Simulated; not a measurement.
Consider the formal loss of a carbene: `BCC(F)Br` → `BC(F)Br` + `[CH2]` (triplet).

Computed with an electronic-structure code on PBE0-D4/def2-TZVP structures; ΔE is electronic, products minus reactants. CCSD(T)/CBS is the MP2 limit (def2-TZVPP, def2-QZVPP) plus CCSD(T) − MP2 in def2-TZVPP, frozen cores. This one scheme is used for every species. DFT in def2-TZVPP. Triplets are unrestricted, without spin–orbit coupling. For Br outer-core shells are correlated without core-valence functions, which leaves a few kJ/mol of doubt a bond. Scalar relativity is left out up to krypton. Each species was taken in one conformer, which may not be the lowest. Close contacts that the SMILES don't draw, and that count in the energies: Br···B 2.28 Å in `BC(F)Br`.

```csv
level,ΔE (eV)
PBE0,4.36
HF/def2-TZVPP,3.24
MP2/def2-TZVPP,4.52
CCSD/def2-TZVPP,4.34
MP2/def2-QZVPP,4.59
HF/CBS(def2),3.25
MP2/CBS(def2),4.65
CCSD/CBS(def2),4.46
```

What does CCSD(T)/CBS give? (Best estimate.)

The calculation gave: +4.52 eV. The listed levels differ from it by -0.16, -1.28, 0.00, -0.18, 0.07, -1.27, 0.13, -0.06 eV.

Largest T1 diagnostic among the species: 0.011.

In def2-TZVPP, CCSD(T) changes the Hartree–Fock value by +1.15 eV (the triples alone add +0.06 eV) and MP2 changes it by +1.28 eV. The D4 term adds +0.09 eV with B3LYP and +0.05 eV with PBE0; it sums over pairs of atoms, weighted by their polarisabilities, and B3LYP, whose exchange is more repulsive, gets the larger term.

B3LYP here is the variant with VWN-RPA as its local correlation; programs differ in this.

CCSD(T)/CBS has its own doubt, a few kJ/mol and more with outer-core shells, so smaller differences from it don't rank the levels.

Wall times of runs on species here (3 to 10 atoms): PBE0-D4/def2-TZVPP single point (3 runs), 0.5 to 3.5 s each; MP2/def2-QZVPP single point (2 runs), 22 to 23 s each; PBE0-D4/def2-TZVP relaxation (3 runs), 2.4 to 47 s each; CCSD(T)/def2-TZVPP single point (3 runs), 1 s to 3.4 min each. They ran on 2 to 4 threads of various AMD EPYC and Arm Neoverse processors. The hosts were shared with other jobs. The program was a development build.
